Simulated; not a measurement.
Molecule: C3H2F2O, charge 0, multiplicity 1. 
Coordinates optimised at B3LYP-D3(BJ)/def2-TZVP:
```xyz
8

F     -1.2427     0.4578    -0.8436
C     -0.3406     0.0812     0.0691
F     -1.0124    -0.2870     1.1654
C      0.9102     0.9143     0.2346
C      1.5609    -0.1447    -0.2326
O      0.4777    -1.0108    -0.4295
H      1.1268     1.9077     0.5781
H      2.5640    -0.4637    -0.4658
```
Charge 0, spin multiplicity 1.

Basis-set convergence of Hartree-Fock and CCSD(T) correlation energies (hartree) with the program. Cores are frozen in the correlated levels unless marked. No spin-orbit coupling. No relativistic terms.

```json
[
 {"basis": "cc-pVDZ", "functions": "94", "E(HF)": "-388.45592", "E(corr, CCSD(T))": "-0.98918", "rough core time": "under 20 s"},
 {"basis": "cc-pVTZ", "functions": "208", "E(HF)": "(withheld)", "E(corr, CCSD(T))": "(withheld)", "rough core time": "50 s"}
]
```

Some entries are withheld; supply them.


- cc-pVTZ, E(HF): -388.58044
- cc-pVTZ, E(corr, CCSD(T)): -1.25590
